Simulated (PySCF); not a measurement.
**Cost of response and excited-state runs on `N1=C2C([SiH3])=CC=C(B(F)F)C2=NS1`, C$_{6}$H$_{5}$BF$_{2}$N$_{2}$SSi**

Cartesian coordinates in Å; atom numbers follow the order of the lines, from 1:
```xyz
18

F     4.0136    0.6071    0.6137
B     3.1971   -0.4129    0.4604
F     3.7991   -1.5919    0.5073
C     1.6668   -0.3021    0.2395
C     0.8798   -1.4313    0.0824
C    -0.5077   -1.3790   -0.1248
C    -1.2060   -0.1963   -0.1894
Si   -3.0681   -0.0438   -0.4605
C    -0.4416    0.9752   -0.0331
N    -0.9115    2.2237   -0.0596
S     0.3149    3.2363    0.1610
N     1.4956    2.1600    0.3007
C     0.9800    0.9376    0.1799
H     1.3616   -2.3975    0.1211
H    -1.0434   -2.3103   -0.2378
H    -3.3004    0.7114   -1.6903
H    -3.6503    0.6287    0.6992
H    -3.5884   -1.4085   -0.5813
```

PySCF with density fitting, on 1 thread of an Arm Neoverse V1, shared host. Command: `OMP_NUM_THREADS=1 python excited_run.py task.json out`

(1) How long does this run take, and how much memory?
- excited states, CAM-B3LYP/def2-SVP; Tamm-Dancoff; spin-orbit couplings; 6 states; 6 triplets; quadratic response for 4 states

## Answers

(1) 
```tsv
run	level	basis functions	wall time	peak memory (GiB)
excited states	CAM-B3LYP/def2-SVP	215	85 s	1.1
```
Times from a shared host are rough.
